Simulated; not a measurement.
These are the eigenvalues of the occupied orbitals of an atom or ion with whole-number occupations (hartree). All-electron calculation, Dirac Kohn-Sham, PBE, spin-unpolarised, spherical densities, finite nucleus; Fermi nuclear charge, rms radius of each element as measured or else 0.836 A^(1/3) + 0.57 fm. Program: a radial shooting solver on a logarithmic mesh with Libxc functionals.

| orbital | eigenvalue |
|---|---|
| 1s1/2 | -8141.926 |
| 2s1/2 | -1700.465 |
| 2p1/2 | -1668.028 |
| 2p3/2 | -1125.071 |
| 3s1/2 | -461.7756 |
| 3p1/2 | -443.6588 |
| 3p3/2 | -311.1359 |
| 3d3/2 | -280.5377 |
| 3d5/2 | -259.6026 |
| 4s1/2 | -135.9150 |
| 4p1/2 | -126.5131 |
| 4p3/2 | -88.07724 |
| 4d3/2 | -73.00096 |
| 4d5/2 | -67.20099 |
| 4f5/2 | -47.50885 |
| 4f7/2 | -45.77320 |
| 5s1/2 | -37.53802 |
| 5p1/2 | -33.13260 |
| 5p3/2 | -21.69581 |
| 5d3/2 | -15.16299 |
| 5d5/2 | -13.61546 |
| 6s1/2 | -8.01658 |
| 6p1/2 | -6.28279 |
| 5f5/2 | -5.77365 |
| 5f7/2 | -5.41385 |
| 6p3/2 | -3.54908 |
| 6d3/2 | -1.43938 |
| 6d5/2 | -1.18405 |
| 7s1/2 | -0.99179 |
| 7p1/2 | -0.53766 |
| 7p3/2 | -0.20190 |

Which element is it, and in what charge state? The configuration may be excited. Open shells, if any, fill j = l - 1/2 first.

Answer. Z = 118, oganesson, charge 0: Og in [Rn] 5f14 6d10 7s2 7p6. The list shows which subshells hold electrons but not how many an open one holds; the 1s level, -8141.9 hartree, gives Z - s = 127.6 by -(Z - s)^2/2, which with screening and relativity narrows Z to a few neighbours, and the depths of the outer levels then fix element, charge and occupations together.

Time and hardware: the calculation behind this needed 0.3 s of wall time on one thread (processor not recorded).
